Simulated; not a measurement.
Results of a calculation; reference values are marked as such.
Ds I, 110 electrons, occupied as [Rn] 5f14 6d9 7s1 (a chosen configuration; the ground configuration is not known).

Code: a radial shooting solver on a logarithmic mesh with Libxc functionals. Model: scalar-relativistic Kohn-Sham, exchange-only PBE, spin-polarised, spherical densities, point nucleus; open shells are filled with parallel spins first (spin-orbit coupling, left out, can overturn this in heavy ions).

Energy parts (hartree):
total: -44794.4938
kinetic: 59344.1552
electron-nucleus: -119511.0950
Hartree: 16026.2303
exchange: -653.7842

Orbitals (lengths in bohr, moments of r in powers of bohr; <r^-3> diverges for s and p1/2; r(max) is where P^2 peaks):
| orbital | occ. | eigenvalue (hartree) | <r^2> | <r^-3> | r(max) | <r^4> |
|---|---|---|---|---|---|---|
| 1s up | 1 | -6770.488 | 0.0001479 | - | 0.005465 | 6.829e-08 |
| 1s down | 1 | -6770.488 | 0.0001479 | - | 0.005465 | 6.829e-08 |
| 2s up | 1 | -1366.159 | 0.002160 | - | 0.03530 | 8.430e-06 |
| 2s down | 1 | -1366.158 | 0.002160 | - | 0.03530 | 8.430e-06 |
| 2p up | 3 | -1031.951 | 0.002233 | 106700 | 0.03265 | 0.00001010 |
| 2p down | 3 | -1031.950 | 0.002233 | 106700 | 0.03265 | 0.00001010 |
| 3s up | 1 | -363.7895 | 0.01406 | - | 0.1021 | 0.0003007 |
| 3s down | 1 | -363.7889 | 0.01406 | - | 0.1021 | 0.0003007 |
| 3p up | 3 | -274.5857 | 0.01680 | 27870 | 0.1106 | 0.0004422 |
| 3p down | 3 | -274.5850 | 0.01680 | 27870 | 0.1106 | 0.0004422 |
| 3d up | 5 | -219.8759 | 0.01432 | 2504 | 0.09152 | 0.0003552 |
| 3d down | 5 | -219.8750 | 0.01432 | 2504 | 0.09152 | 0.0003552 |
| 4s up | 1 | -102.5541 | 0.06297 | - | 0.2265 | 0.005648 |
| 4s down | 1 | -102.5529 | 0.06297 | - | 0.2265 | 0.005648 |
| 4p up | 3 | -73.75330 | 0.07957 | 8022 | 0.2532 | 0.009141 |
| 4p down | 3 | -73.75213 | 0.07957 | 8022 | 0.2532 | 0.009141 |
| 4d up | 5 | -52.92637 | 0.08583 | 677.8 | 0.2558 | 0.01113 |
| 4d down | 5 | -52.92501 | 0.08583 | 677.8 | 0.2558 | 0.01113 |
| 4f up | 7 | -33.28908 | 0.07806 | 158.9 | 0.2160 | 0.01027 |
| 4f down | 7 | -33.28779 | 0.07805 | 158.9 | 0.2160 | 0.01027 |
| 5s up | 1 | -25.88452 | 0.2450 | - | 0.4529 | 0.08322 |
| 5s down | 1 | -25.88191 | 0.2450 | - | 0.4529 | 0.08323 |
| 5p up | 3 | -16.38502 | 0.3295 | 2254 | 0.5187 | 0.1528 |
| 5p down | 3 | -16.38257 | 0.3295 | 2254 | 0.5187 | 0.1528 |
| 5d up | 5 | -8.88030 | 0.4268 | 166.6 | 0.5715 | 0.2676 |
| 5d down | 5 | -8.87759 | 0.4267 | 166.6 | 0.5715 | 0.2674 |
| 5f up | 7 | -2.00596 | 0.6628 | 27.19 | 0.6398 | 0.7589 |
| 5f down | 7 | -2.00080 | 0.6605 | 27.24 | 0.6397 | 0.7507 |
| 6s up | 1 | -4.35634 | 1.051 | - | 0.9073 | 1.558 |
| 6s down | 1 | -4.34645 | 1.048 | - | 0.9069 | 1.548 |
| 6p up | 3 | -1.90820 | 1.705 | 418.6 | 1.110 | 4.288 |
| 6p down | 3 | -1.88731 | 1.691 | 422.8 | 1.108 | 4.208 |
| 6d up | 5 | -0.19371 | 4.625 | 14.57 | 1.501 | 43.33 |
| 6d down | 4 | -0.15428 | 4.700 | 14.87 | 1.489 | 47.35 |
| 7s up | 1 | -0.28882 | 8.044 | - | 2.215 | 105.5 |
| 7s down | 0 | -0.24462 | 8.475 | - | 2.219 | 121.1 |

The highest occupied level is 6d down at -4.198 eV. The configuration is held as typed, so some empty levels lie below it. Summed over all electrons, <r^2> = 81.10 bohr^2, which gives a Langevin (diamagnetic) susceptibility term of -64.2 x 10^-6 cm^3/mol. Spin moment in Bohr magnetons: 2. The density falls to 0.001 e/bohr^3 at r = 4.49 bohr.

Time and hardware: the calculation behind this took 0.57 s (wall time) on one thread (processor not recorded).
